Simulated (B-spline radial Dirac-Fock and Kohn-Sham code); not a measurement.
What relativity does to the binding energies of Np⁹⁺

System: the Np⁹⁺ ion, [Xe] 4f14 5d10 5f1 6s2 6p3.

Both columns are ΔSCF binding energies of the configuration average from a radial B-spline solver: non-relativistic Hartree-Fock with a point nucleus, and Dirac-Fock with a finite nucleus and the Coulomb interaction alone, averaged over the two j levels with weights 2j+1.

| shell | Hartree-Fock (eV) | Dirac-Fock (eV) | shift (eV) | shift (%) |
| --- | --- | --- | --- | --- |
| 1s | 103479.5 | 119569.9 | +16090.34 | +15.55 |
| 2s | 18235.7 | 22681.1 | +4445.38 | +24.38 |
| 2p | 17627.2 | 19157.3 | +1530.14 | +8.68 |
| 3s | 4769.8 | 5913.3 | +1143.51 | +23.97 |
| 3p | 4472.3 | 4909.5 | +437.23 | +9.78 |
| 3d | 3922.5 | 3890.1 | -32.45 | -0.83 |
| 4s | 1344.9 | 1655.0 | +310.14 | +23.06 |
| 4p | 1206.0 | 1318.0 | +112.00 | +9.29 |
| 4d | 948.8 | 934.7 | -14.09 | -1.48 |
| 4f | 590.8 | 549.4 | -41.38 | -7.00 |
| 5s | 407.4 | 482.4 | +75.03 | +18.42 |
| 5d | 247.9 | 240.7 | -7.20 | -2.90 |
| 5f | 137.1 | 128.0 | -9.09 | -6.63 |
| 6s | 150.7 | 169.7 | +18.95 | +12.57 |
| 6p | 132.0 | 137.2 | +5.16 | +3.91 |

Relativity binds 1s, 2s, 2p, 3s, 3p, 4s, 4p, 5s, 6s, 6p more strongly, among those listed most of all 2s in relative terms, and 3d, 4d, 4f, 5d, 5f more weakly, because the contracted s and p shells screen the nucleus better.

Values without a named source are computed, but for edge energies of neutral atoms, which are taken from tables.
